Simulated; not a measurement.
Consider the hydrogenolysis of a C–S bond: `BNCS` + H₂ → `BNC` + H₂S.

Gas-phase electronic energies from the program, PBE0-D4/def2-TZVP geometries. CBS: MP2 limit from def2 TZ/QZ plus the TZ coupled-cluster correction, frozen cores. This one scheme is used for every species. DFT in def2-TZVPP. HSE06 is defined as in plane-wave codes. One conformer a species, not always the lowest.

`BNCS`:

Cartesian coordinates in Å:
```
B 1.661 0.170 0.434
N 0.513 -0.296 -0.191
C -0.833 -0.118 0.270
S -1.870 0.965 -0.762
H 1.550 0.765 1.467
H 2.721 -0.045 -0.074
H 0.584 -0.779 -1.074
H -0.802 0.361 1.248
H -1.350 -1.073 0.379
H -2.174 0.051 -1.697
```

H₂:

Cartesian coordinates in Å:
```
H -0.201 -0.195 0.246
H 0.201 0.195 -0.246
```

`BNC`:

Cartesian coordinates in Å:
```
B -0.435 1.189 0.616
N -0.497 0.048 -0.163
C 0.560 -0.911 -0.383
H 0.587 1.446 1.188
H -1.405 1.886 0.697
H -1.355 -0.172 -0.645
H 1.444 -0.598 0.173
H 0.275 -1.910 -0.040
H 0.827 -0.980 -1.442
```

H₂S:

Z-matrix (Å, degrees):
```
S
H 1 1.341
H 1 1.341 2 92.3
```

```json
{"level": "PBE0-D4", "ΔE (eV)": "-0.69"}
{"level": "HSE06-D4", "ΔE (eV)": "-0.69"}
{"level": "CAM-B3LYP-D4", "ΔE (eV)": "-0.75"}
{"level": "HF/CBS(def2)", "ΔE (eV)": "-0.94"}
```

**Question.** What does CCSD(T)/CBS give? (An estimate is asked.)

**Answer.** The program gave: -0.70 eV. The listed levels differ from it by 0.01, 0.01, -0.05, -0.24 eV.

**Question.** What do rigid-rotor, harmonic-oscillator terms from PBE0-D4/def2-TZVP frequencies (298.15 K, 1 bar) make of the CCSD(T)/CBS value? (Estimate.)

**Answer.** The calculation gave: ΔZPE = +0.14 eV, ΔH = -0.58 eV, ΔS = 32 J/(mol·K), ΔG = -0.68 eV.

Largest T1 diagnostic among the species: 0.013.

In def2-TZVPP, CCSD(T) changes the Hartree–Fock value by +0.21 eV (the triples alone add +0.06 eV) and MP2 changes it by +0.27 eV. Leaving LDA and LC-ωPBE aside and taking each functional with its dispersion term where it has one, the values, not all of them listed here, spread over 0.20 eV, from BHLYP-D4 to revPBE-D4. LDA lies +0.04 eV from PBE without D4. From BLYP to BHLYP (50 % exact exchange), in def2-TZVPP and without D4, ΔE moves by −0.08 eV.

CCSD(T)/CBS has its own doubt, a few kJ/mol and more with outer-core shells, so smaller differences from it don't rank the levels.

Wall times of runs on species here (2 to 10 atoms): revPBE-D4/def2-TZVPP single point (4 runs), 0.1 to 3 s each; PBE0-D4/def2-TZVPP single point (4 runs), 0.05 to 4.1 s each; B3LYP-D4/def2-TZVPP single point (4 runs), 0.1 to 6.5 s each; LC-wPBE/def2-TZVPP single point (2 runs), 0.85 to 3.1 s each; PBE0-D4/def2-TZVP relaxation (4 runs), 0.15 to 46 s each; PBE0-D4/def2-TZVP vibrational analysis (4 runs), 0.15 s to 2.9 min each. They ran on 2 to 4 threads of Arm Neoverse V2 or Intel Xeon Platinum 8375C (where recorded). Some hosts were shared with other jobs. The program was a development build.
